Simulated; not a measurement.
# Nudged elastic band run: ClH$_{4}$O$_{4}$Sn

Input:

```yaml
crystal:
  periodic: [false, false, false]
  atoms:
    - { symbol: Sn, position_ang: [-0.039995, -0.24103, 0.67687] }
    - { symbol: Cl, position_ang: [1.456453, -0.04501, 2.700987] }
    - { symbol: O, position_ang: [1.32725, -0.800341, -0.678402] }
    - { symbol: H, position_ang: [1.666429, 0.005323, -1.118781] }
    - { symbol: O, position_ang: [-0.672775, 1.490099, -0.091564] }
    - { symbol: H, position_ang: [-1.24228, 1.914954, 0.581986] }
    - { symbol: O, position_ang: [-1.130179, -1.910816, 0.804652] }
    - { symbol: H, position_ang: [-0.809315, -2.532106, 0.119877] }
    - { symbol: O, position_ang: [-0.978842, 0.276949, 2.614783] }
    - { symbol: H, position_ang: [-1.183445, -0.607623, 3.003889] }
magnetization:
  spin_polarized: true
  initial_magnetization: 1
basis:
  gaussian: { orbitals: def2-SVP }
hamiltonian:
  xc: pbe
neb:
  order_check: false
  images: 5
  f_tol: 0.05
  max_iterations: 60
  final_atoms:
    - { symbol: Sn, position_ang: [-0.13457488, 0.07592137, 0.62984732] }
    - { symbol: Cl, position_ang: [0.59315047, 1.05047828, 2.84792494] }
    - { symbol: O, position_ang: [1.42264391, -0.3446963, -0.5382097] }
    - { symbol: H, position_ang: [2.01678372, -0.93341773, -0.02896824] }
    - { symbol: O, position_ang: [-0.85941757, 1.79922859, -0.07390556] }
    - { symbol: H, position_ang: [-1.80106692, 1.62897487, -0.28395034] }
    - { symbol: O, position_ang: [-1.8410873, -0.98618501, 0.56859948] }
    - { symbol: H, position_ang: [-1.62800651, -1.93906918, 0.5094499] }
    - { symbol: O, position_ang: [0.68075797, -1.30649107, 2.17841749] }
    - { symbol: H, position_ang: [-0.05588189, -1.49434482, 2.80509171] }
  initial_path:
    images:
      - { positions_ang: [[-0.039995, -0.24103, 0.67687], [1.456453, -0.04501, 2.700987], [1.32725, -0.800341, -0.678402], [1.666429, 0.005323, -1.118781], [-0.672775, 1.490099, -0.091564], [-1.24228, 1.914954, 0.581986], [-1.130179, -1.910816, 0.804652], [-0.809315, -2.532106, 0.119877], [-0.978842, 0.276949, 2.614783], [-1.183445, -0.607623, 3.003889]] }
      - { positions_ang: [[-0.02892608, -0.15574606, 0.45228276], [0.98667701, -0.04789422, 2.68788464], [1.49352821, -0.55001378, -0.68185619], [1.81009465, -0.33348005, -1.02442191], [-0.73891556, 1.54986957, -0.25763968], [-1.44238655, 1.77217003, 0.12221715], [-1.09113332, -1.78229594, 0.31336508], [-1.03024081, -2.35147785, 0.11356395], [-0.62408407, 0.1505251, 3.26007701], [-0.94131249, -0.70125781, 3.62882419]] }
      - { positions_ang: [[-0.01785715, -0.07046212, 0.22769551], [0.51690101, -0.05077844, 2.67478228], [1.65980642, -0.29968656, -0.68531039], [1.95376031, -0.67228309, -0.93006282], [-0.80505611, 1.60964014, -0.42371535], [-1.6424931, 1.62938606, -0.33755169], [-1.05208764, -1.65377588, -0.17792185], [-1.25116663, -2.17084969, 0.1072509], [-0.26932613, 0.02410121, 3.90537103], [-0.69917997, -0.79489261, 4.25375938]] }
      - { positions_ang: [[-0.00678823, 0.01482182, 0.00310827], [0.04712502, -0.05366266, 2.66167992], [1.82608463, -0.04935934, -0.68876458], [2.09742596, -1.01108614, -0.83570373], [-0.87119667, 1.6694107, -0.58979103], [-1.84259965, 1.48660208, -0.79732054], [-1.01304196, -1.52525582, -0.66920877], [-1.47209244, -1.99022154, 0.10093785], [0.0854318, -0.10232269, 4.55066504], [-0.45704746, -0.88852742, 4.87869457]] }
      - { positions_ang: [[-0.04938378, 0.03518834, 0.21202128], [0.2291335, 0.31438432, 2.72376159], [1.69160439, -0.14780499, -0.63857962], [2.07054521, -0.98519667, -0.5667919], [-0.8672703, 1.71268333, -0.41782921], [-1.8287554, 1.53405968, -0.62619714], [-1.28905707, -1.34556555, -0.25660602], [-1.5240638, -1.97317075, 0.23710853], [0.28387385, -0.50371215, 3.75991586], [-0.3233256, -1.09046655, 4.18749362]] }
      - { positions_ang: [[-0.09197933, 0.05555485, 0.4209343], [0.41114199, 0.6824313, 2.78584327], [1.55712415, -0.24625065, -0.58839466], [2.04366446, -0.9593072, -0.29788007], [-0.86334393, 1.75595596, -0.24586739], [-1.81491116, 1.58151728, -0.45507374], [-1.56507219, -1.16587528, 0.15599673], [-1.57603515, -1.95611996, 0.37327921], [0.48231591, -0.90510161, 2.96916667], [-0.18960375, -1.29240569, 3.49629266]] }
      - { positions_ang: [[-0.13457488, 0.07592137, 0.62984732], [0.59315047, 1.05047828, 2.84792494], [1.42264391, -0.3446963, -0.5382097], [2.01678372, -0.93341773, -0.02896824], [-0.85941757, 1.79922859, -0.07390556], [-1.80106692, 1.62897487, -0.28395034], [-1.8410873, -0.98618501, 0.56859948], [-1.62800651, -1.93906918, 0.5094499], [0.68075797, -1.30649107, 2.17841749], [-0.05588189, -1.49434482, 2.80509171]] }
```

Launched with:

```bash
$ dft run input.yaml --threads 4 --pin off --max-ram 5120MiB --backend cpu --events-out ev --progress --plain --runs-dir out
```

Output, in part (warnings, iteration lines):

```
NEB end point (image 0): max|allowed force component| = 1.989e-2 eV/Å (the criterion of neb.relax_end_points is 1.000e-2)
NEB end point (image 6): max|allowed force component| = 2.048e-2 eV/Å (the criterion of neb.relax_end_points is 1.000e-2)
NEB iter   1: max|band force component| = 1.038e2 eV/Å  barrier→ = 32.3373 eV  barrier← = 32.1883 eV  Δτ_max = 0.2000 Å  (497 SCF iters)
NEB iter   2: max|band force component| = 5.940e1 eV/Å  barrier→ = 16.0975 eV  barrier← = 15.9485 eV  Δτ_max = 0.2000 Å  (249 SCF iters)
NEB iter   3: max|band force component| = 1.439e1 eV/Å  barrier→ = 5.6490 eV  barrier← = 5.5000 eV  Δτ_max = 0.2000 Å  (208 SCF iters)
NEB iter   4: max|band force component| = 8.628e0 eV/Å  barrier→ = 3.3592 eV  barrier← = 3.2101 eV  Δτ_max = 0.1979 Å  (197 SCF iters)
NEB iter   5: max|band force component| = 2.771e0 eV/Å  barrier→ = 2.0845 eV  barrier← = 1.9355 eV  Δτ_max = 0.2000 Å  (201 SCF iters)
NEB iter   6: max|band force component| = 3.983e0 eV/Å  barrier→ = 1.9275 eV  barrier← = 1.7784 eV  Δτ_max = 0.1012 Å  (208 SCF iters)
NEB iter   7: max|band force component| = 2.231e0 eV/Å  barrier→ = 1.8884 eV  barrier← = 1.7394 eV  Δτ_max = 0.2000 Å  (194 SCF iters)
NEB iter   8: max|band force component| = 2.103e0 eV/Å  barrier→ = 1.8749 eV  barrier← = 1.7259 eV  Δτ_max = 0.1008 Å  (209 SCF iters)
NEB iter   9: max|band force component| = 1.588e0 eV/Å  barrier→ = 1.8710 eV  barrier← = 1.7220 eV  Δτ_max = 0.1007 Å  (195 SCF iters)
NEB iter  10: max|band force component| = 1.246e0 eV/Å  barrier→ = 1.8649 eV  barrier← = 1.7159 eV  Δτ_max = 0.1009 Å  (191 SCF iters)
NEB iter  11: max|band force component| = 7.632e-1 eV/Å  barrier→ = 1.8535 eV  barrier← = 1.7045 eV  Δτ_max = 0.0998 Å  (199 SCF iters)
NEB iter  12: max|band force component| = 5.263e-1 eV/Å  barrier→ = 1.8400 eV  barrier← = 1.6910 eV  Δτ_max = 0.1000 Å  (210 SCF iters)
NEB iter  13: max|band force component| = 2.626e-1 eV/Å  barrier→ = 1.8259 eV  barrier← = 1.6769 eV  CI = image 5  Δτ_max = 0.2000 Å  (209 SCF iters)
NEB iter  14: max|band force component| = 2.553e-1 eV/Å  barrier→ = 1.8182 eV  barrier← = 1.6692 eV  CI = image 5  Δτ_max = 0.1003 Å  (221 SCF iters)
NEB iter  15: max|band force component| = 2.261e-1 eV/Å  barrier→ = 1.8104 eV  barrier← = 1.6614 eV  CI = image 5  Δτ_max = 0.1020 Å  (209 SCF iters)
NEB iter  16: max|band force component| = 2.336e-1 eV/Å  barrier→ = 1.7986 eV  barrier← = 1.6496 eV  CI = image 5  Δτ_max = 0.1005 Å  (211 SCF iters)
NEB iter  17: max|band force component| = 3.158e-1 eV/Å  barrier→ = 1.7831 eV  barrier← = 1.6341 eV  CI = image 5  Δτ_max = 0.1027 Å  (202 SCF iters)
NEB iter  18: max|band force component| = 4.003e-1 eV/Å  barrier→ = 1.7639 eV  barrier← = 1.6149 eV  CI = image 5  Δτ_max = 0.2000 Å  (206 SCF iters)
NEB iter  19: max|band force component| = 5.599e-1 eV/Å  barrier→ = 1.7044 eV  barrier← = 1.5554 eV  CI = image 5  Δτ_max = 0.2000 Å  (218 SCF iters)
NEB iter  20: max|band force component| = 7.324e-1 eV/Å  barrier→ = 1.6111 eV  barrier← = 1.4621 eV  CI = image 5  Δτ_max = 0.2000 Å  (212 SCF iters)
NEB iter  21: max|band force component| = 9.199e-1 eV/Å  barrier→ = 1.5007 eV  barrier← = 1.3517 eV  CI = image 5  Δτ_max = 0.2000 Å  (205 SCF iters)
NEB iter  22: max|band force component| = 9.976e-1 eV/Å  barrier→ = 1.4453 eV  barrier← = 1.2962 eV  CI = image 5  Δτ_max = 0.2000 Å  (213 SCF iters)
NEB iter  23: max|band force component| = 9.174e-1 eV/Å  barrier→ = 1.4265 eV  barrier← = 1.2775 eV  CI = image 5  Δτ_max = 0.2000 Å  (208 SCF iters)
NEB iter  24: max|band force component| = 8.740e-1 eV/Å  barrier→ = 1.4128 eV  barrier← = 1.2638 eV  CI = image 5  Δτ_max = 0.2000 Å  (205 SCF iters)
NEB iter  25: max|band force component| = 2.177e0 eV/Å  barrier→ = 1.4060 eV  barrier← = 1.2569 eV  CI = image 5  Δτ_max = 0.1019 Å  (205 SCF iters)
NEB iter  26: max|band force component| = 6.608e-1 eV/Å  barrier→ = 1.3972 eV  barrier← = 1.2482 eV  CI = image 5  Δτ_max = 0.2000 Å  (197 SCF iters)
NEB iter  27: max|band force component| = 3.930e-1 eV/Å  barrier→ = 1.3897 eV  barrier← = 1.2407 eV  CI = image 5  Δτ_max = 0.2000 Å  (198 SCF iters)
NEB iter  28: max|band force component| = 3.761e-1 eV/Å  barrier→ = 1.3835 eV  barrier← = 1.2345 eV  CI = image 5  Δτ_max = 0.2000 Å  (202 SCF iters)
NEB iter  29: max|band force component| = 5.478e-1 eV/Å  barrier→ = 1.3710 eV  barrier← = 1.2220 eV  CI = image 5  Δτ_max = 0.1003 Å  (191 SCF iters)
NEB iter  30: max|band force component| = 6.600e-1 eV/Å  barrier→ = 1.3572 eV  barrier← = 1.2082 eV  CI = image 5  Δτ_max = 0.0501 Å  (182 SCF iters)
NEB iter  31: max|band force component| = 4.699e-1 eV/Å  barrier→ = 1.3552 eV  barrier← = 1.2062 eV  CI = image 5  Δτ_max = 0.1005 Å  (181 SCF iters)
NEB iter  32: max|band force component| = 4.548e-1 eV/Å  barrier→ = 1.3405 eV  barrier← = 1.1915 eV  CI = image 5  Δτ_max = 0.2000 Å  (182 SCF iters)
NEB iter  33: max|band force component| = 4.643e-1 eV/Å  barrier→ = 1.3234 eV  barrier← = 1.1744 eV  CI = image 5  Δτ_max = 0.1007 Å  (192 SCF iters)
NEB iter  34: max|band force component| = 2.270e-1 eV/Å  barrier→ = 1.3228 eV  barrier← = 1.1738 eV  CI = image 5  Δτ_max = 0.1006 Å  (184 SCF iters)
NEB iter  35: max|band force component| = 1.243e-1 eV/Å  barrier→ = 1.3254 eV  barrier← = 1.1764 eV  CI = image 5  Δτ_max = 0.1998 Å  (183 SCF iters)
NEB iter  36: max|band force component| = 2.888e-1 eV/Å  barrier→ = 1.3604 eV  barrier← = 1.2113 eV  CI = image 5  Δτ_max = 0.1004 Å  (197 SCF iters)
NEB iter  37: max|band force component| = 2.464e-1 eV/Å  barrier→ = 1.3409 eV  barrier← = 1.1919 eV  CI = image 5  Δτ_max = 0.1999 Å  (183 SCF iters)
NEB iter  38: max|band force component| = 3.403e-1 eV/Å  barrier→ = 1.3552 eV  barrier← = 1.2062 eV  CI = image 5  Δτ_max = 0.1005 Å  (195 SCF iters)
NEB iter  39: max|band force component| = 2.612e-1 eV/Å  barrier→ = 1.3475 eV  barrier← = 1.1984 eV  CI = image 5  Δτ_max = 0.1004 Å  (181 SCF iters)
NEB iter  40: max|band force component| = 2.415e-1 eV/Å  barrier→ = 1.3519 eV  barrier← = 1.2029 eV  CI = image 5  Δτ_max = 0.1006 Å  (184 SCF iters)
NEB iter  41: max|band force component| = 2.668e-1 eV/Å  barrier→ = 1.3379 eV  barrier← = 1.1889 eV  CI = image 5  Δτ_max = 0.1959 Å  (180 SCF iters)
NEB iter  42: max|band force component| = 2.517e-1 eV/Å  barrier→ = 1.3460 eV  barrier← = 1.1970 eV  CI = image 5  Δτ_max = 0.1001 Å  (181 SCF iters)
NEB iter  43: max|band force component| = 2.237e-1 eV/Å  barrier→ = 1.3407 eV  barrier← = 1.1917 eV  CI = image 5  Δτ_max = 0.0500 Å  (175 SCF iters)
NEB iter  44: max|band force component| = 2.177e-1 eV/Å  barrier→ = 1.3387 eV  barrier← = 1.1897 eV  CI = image 5  Δτ_max = 0.0997 Å  (165 SCF iters)
NEB iter  45: max|band force component| = 2.416e-1 eV/Å  barrier→ = 1.3365 eV  barrier← = 1.1875 eV  CI = image 5  Δτ_max = 0.1939 Å  (174 SCF iters)
NEB iter  46: max|band force component| = 2.504e-1 eV/Å  barrier→ = 1.3328 eV  barrier← = 1.1838 eV  CI = image 5  Δτ_max = 0.1893 Å  (169 SCF iters)
NEB iter  47: max|band force component| = 1.739e-1 eV/Å  barrier→ = 1.3296 eV  barrier← = 1.1806 eV  CI = image 5  Δτ_max = 0.1916 Å  (169 SCF iters)
NEB iter  48: max|band force component| = 1.955e-1 eV/Å  barrier→ = 1.3282 eV  barrier← = 1.1792 eV  CI = image 5  Δτ_max = 0.0607 Å  (170 SCF iters)
NEB iter  49: max|band force component| = 8.820e-2 eV/Å  barrier→ = 1.3283 eV  barrier← = 1.1793 eV  CI = image 5  Δτ_max = 0.0356 Å  (164 SCF iters)
NEB iter  50: max|band force component| = 9.206e-2 eV/Å  barrier→ = 1.3288 eV  barrier← = 1.1798 eV  CI = image 5  Δτ_max = 0.0178 Å  (160 SCF iters)
NEB iter  51: max|band force component| = 8.448e-2 eV/Å  barrier→ = 1.3297 eV  barrier← = 1.1807 eV  CI = image 5  Δτ_max = 0.0178 Å  (155 SCF iters)
NEB iter  52: max|band force component| = 1.270e-1 eV/Å  barrier→ = 1.3324 eV  barrier← = 1.1833 eV  CI = image 5  Δτ_max = 0.0089 Å  (151 SCF iters)
NEB iter  53: max|band force component| = 1.254e-1 eV/Å  barrier→ = 1.3329 eV  barrier← = 1.1839 eV  CI = image 5  Δτ_max = 0.0178 Å  (144 SCF iters)
NEB iter  54: max|band force component| = 1.200e-1 eV/Å  barrier→ = 1.3332 eV  barrier← = 1.1842 eV  CI = image 5  Δτ_max = 0.0356 Å  (156 SCF iters)
NEB iter  55: max|band force component| = 1.137e-1 eV/Å  barrier→ = 1.3330 eV  barrier← = 1.1840 eV  CI = image 5  Δτ_max = 0.0712 Å  (161 SCF iters)
NEB iter  56: max|band force component| = 1.119e-1 eV/Å  barrier→ = 1.3332 eV  barrier← = 1.1842 eV  CI = image 5  Δτ_max = 0.0721 Å  (168 SCF iters)
NEB iter  57: max|band force component| = 1.210e-1 eV/Å  barrier→ = 1.3348 eV  barrier← = 1.1858 eV  CI = image 5  Δτ_max = 0.0358 Å  (171 SCF iters)
NEB iter  58: max|band force component| = 1.548e-1 eV/Å  barrier→ = 1.3377 eV  barrier← = 1.1887 eV  CI = image 5  Δτ_max = 0.0179 Å  (164 SCF iters)
NEB iter  59: max|band force component| = 1.597e-1 eV/Å  barrier→ = 1.3389 eV  barrier← = 1.1899 eV  CI = image 5  Δτ_max = 0.0089 Å  (166 SCF iters)
NEB iter  60: max|band force component| = 1.536e-1 eV/Å  barrier→ = 1.3387 eV  barrier← = 1.1897 eV  CI = image 5  Δτ_max = 0.0179 Å  (161 SCF iters)
Error: NEB band did not converge after 60 iterations: max|band force component| = 1.54e-1 eV/Å (threshold 5.0e-2); raise `neb.max_iterations` in a new run, which can start from the last band evaluated (`neb.initial_path`, with `crystal.atoms` and `neb.final_atoms` set to its first and last images), …
```

The run ended unconverged. The band didn't meet its force threshold, so its energies are provisional: the largest band force was still 0.15 eV/Å, and over the last iterations the top stayed at 1.34 eV. Neighbouring images lie up to 4.9 Å apart, so the band is torn or far too coarse.

Final band:

| image | path coordinate (Å) | energy (eV) |
| --- | --- | --- |
| 0 | 0.00 | 0.00 |
| 1 | 2.65 | 0.15 |
| 2 | 5.30 | 0.11 |
| 3 | 7.95 | 0.08 |
| 4 | 10.60 | 0.47 |
| 5 | 13.25 | 1.34 |
| 6 | 18.15 | 0.15 |

The run took 11 min on 4 threads of Arm Neoverse V2 (shared host), peak memory 0.3 GiB.
